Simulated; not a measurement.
Th XIII, configuration [Xe] 4f14 5d10.

All-electron calculation, Dirac Kohn-Sham, PBE, spin-unpolarised, spherical densities, finite nucleus; Fermi nuclear charge, rms radius 5.7848 fm. Program: a radial shooting solver on a logarithmic mesh with Libxc functionals.

Energy parts (eV):
| part | energy |
|---|---|
| total | -720723.48 |
| kinetic | 871615.37 |
| electron-nucleus | -1836144.33 |
| Hartree | 256149.20 |
| exchange-correlation | -12343.73 |

Orbitals (lengths in bohr, moments of r in powers of bohr; <r^-3> diverges for s and p1/2):
\begin{tabular}{lrrr}
orbital & occ. & eigenvalue (eV) & <r^-3> \\ \hline
1s1/2 & 2 & -109839.8 & - \\
2s1/2 & 2 & -20488.41 & - \\
2p1/2 & 2 & -19766.78 & - \\
2p3/2 & 4 & -16333.87 & 32630 \\
3s1/2 & 2 & -5262.526 & - \\
3p1/2 & 2 & -4930.573 & - \\
3p3/2 & 4 & -4144.255 & 8016 \\
3d3/2 & 4 & -3607.509 & 1423 \\
3d5/2 & 6 & -3446.096 & 1109 \\
4s1/2 & 2 & -1450.081 & - \\
4p1/2 & 2 & -1300.744 & - \\
4p3/2 & 4 & -1097.864 & 2089 \\
4d3/2 & 4 & -856.9187 & 345.9 \\
4d5/2 & 6 & -819.3416 & 262.6 \\
4f5/2 & 6 & -503.3597 & 63.75 \\
4f7/2 & 8 & -493.7578 & 59.83 \\
5s1/2 & 2 & -448.2638 & - \\
5p1/2 & 2 & -390.8950 & - \\
5p3/2 & 4 & -343.3836 & 490.4 \\
5d3/2 & 4 & -257.7850 & 68.61 \\
5d5/2 & 6 & -250.4220 & 51.91 \\
6s1/2 & 0 & -193.1396 & - \\
6p1/2 & 0 & -172.5066 & - \\
6p3/2 & 0 & -159.3118 & 140.3 \\
\end{tabular}

The highest occupied level is 5d5/2 at -250.42 eV. Summed over all electrons, <r^2> = 19.59 bohr^2, which gives a Langevin (diamagnetic) susceptibility term of -15.5 x 10^-6 cm^3/mol.

Time and hardware: the calculation behind this needed 0.15 s of wall time on one thread (processor not recorded).
